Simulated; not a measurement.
Consider the ligand exchange at a Ti–O bond: `CC1=CC(C(F)(F)F)=[O+][Ti-]([OH])([OH])([Cl])[O]1` + HCl → `CC1=CC(C(F)(F)F)=[O+][Ti-]([OH])([Cl])([Cl])[O]1` + H₂O.

Calculated with an electronic-structure code (gas phase, PBE0-D4/def2-TZVP geometries, no zero-point term in ΔE). CCSD(T)/CBS is the MP2 limit (def2-TZVPP, def2-QZVPP) plus CCSD(T) − MP2 in def2-TZVPP, frozen cores. This one scheme is used for every species. DFT in def2-TZVPP. HSE06 is defined as in plane-wave codes. For Ti outer-core shells are correlated without core-valence functions, which leaves a few kJ/mol of doubt a bond. Scalar relativity is left out up to krypton. Each species was taken in one conformer, which may not be the lowest.

`CC1=CC(C(F)(F)F)=[O+][Ti-]([OH])([OH])([Cl])[O]1`:

```xyz
20

C     1.077    1.932   -1.903
C     0.550    0.931   -0.931
C    -0.755    1.053   -0.414
C    -1.220    0.127    0.485
C    -2.621    0.281    1.085
F    -3.263    1.347    0.607
F    -2.537    0.411    2.409
F    -3.356   -0.796    0.821
O    -0.610   -0.896    0.916
Ti    1.169   -1.746    0.497
O     2.838   -1.377    1.026
O     0.726   -2.894    1.781
Cl    1.104   -2.956   -1.362
O     1.318   -0.007   -0.602
H     0.365    2.730   -2.105
H     2.006    2.356   -1.515
H     1.324    1.417   -2.835
H    -1.381    1.880   -0.710
H     3.385   -0.752    0.542
H    -0.120   -3.042    2.208
```

HCl:

Cartesian coordinates in Å:
```
Cl 0.456 0.224 0.388
H -0.456 -0.224 -0.388
```

`CC1=CC(C(F)(F)F)=[O+][Ti-]([OH])([Cl])([Cl])[O]1`:

Z-matrix (Å, degrees):
```
Ti
O 1 1.951
O 1 1.779 2 127.6
Cl 1 2.201 2 114.9 3 -156.9
C 1 2.997 2 17.2 3 -80.2
Cl 1 2.211 2 90.2 3 100.0
O 1 2.086 2 80.0 3 -73.3
H 1 2.435 2 122.4 3 -23.0
C 5 1.531 1 139.8 2 -4.9
C 5 1.367 1 99.7 2 177.1
C 7 1.254 1 134.9 2 -8.9
F 9 1.329 5 110.2 1 -56.9
F 9 1.330 5 110.0 1 62.7
F 9 1.334 5 111.9 1 -177.2
H 10 1.078 5 120.1 1 177.5
C 11 1.492 7 117.2 1 -173.3
H 16 1.088 11 112.4 7 179.9
H 16 1.093 11 108.7 7 58.2
H 16 1.093 11 109.2 7 -58.2
```

H₂O:

Z-matrix (Å, degrees):
```
O
H 1 0.960
H 1 0.960 2 105.1
```

| level | ΔE (kcal/mol) |
| --- | --- |
| PBE0-D4 | -4.9 |
| ωB97X-V | -2.4 |
| ωB97M-V | -3.1 |
| B2PLYP | -4.1 |
| HSE06 | -4.5 |
| CAM-B3LYP | -1.6 |
| RPA@PBE/def2-TZVPP | -2.6 |
| HF/def2-QZVPP | -3.9 |

Problem. What does CCSD(T)/CBS give? (Best estimate.)

Solution. The program gave: -5.1 kcal/mol. The listed levels differ from it by 0.2, 2.7, 2.0, 1.0, 0.6, 3.5, 2.5, 1.2 kcal/mol.

Largest T1 diagnostic among the species: 0.021, so the coupled-cluster value is less sure than usual.

Leaving LDA and LC-ωPBE aside and taking each functional with its dispersion term where it has one, the values, not all of them listed here, spread over 3.0 kcal/mol, from PBE-QIDH to CAM-B3LYP-D4. The D4 term adds −0.9 kcal/mol with B3LYP and −0.5 kcal/mol with PBE0; it sums over pairs of atoms, weighted by their polarisabilities, and B3LYP, whose exchange is more repulsive, gets the larger term. At CCSD(T), def2-SVP lies +4.7 kcal/mol from the extrapolated value and def2-TZVPP +1.6 kcal/mol.

B3LYP here is the variant with VWN-RPA as its local correlation; programs differ in this.

CCSD(T)/CBS has its own doubt, a few kJ/mol and more with outer-core shells, so smaller differences from it don't rank the levels.

Wall times of runs on species here (2 to 20 atoms): PBE0-D4/def2-TZVP vibrational analysis (2 runs), 0.8 to 1.5 s each on 2 threads; PBE0-D4/def2-TZVPP single point (4 runs), 0.2 to 2.7 s each on 2 to 11 threads, plus one NVIDIA H100 GPU for 2 of the runs; B97M-V/def2-TZVPP single point (4 runs), 0.55 to 3.5 s each on 2 to 11 threads, plus one NVIDIA H100 GPU for 2 of the runs; wB97M-V/def2-TZVPP single point (4 runs), 0.55 to 4.8 s each on 2 to 11 threads, plus one NVIDIA H100 GPU for 2 of the runs; MP2/def2-QZVPP single point (2 runs), 6.5 to 7 s each on one NVIDIA H100 GPU, with 11 threads; CCSD(T)/def2-TZVPP single point (4 runs), 0.25 s to 1.8 min each on 2 to 11 threads, plus one NVIDIA H100 GPU for 2 of the runs. The processor was AMD EPYC 7R13 (where recorded). Some hosts were shared, so the times are rough. The program was a development build.
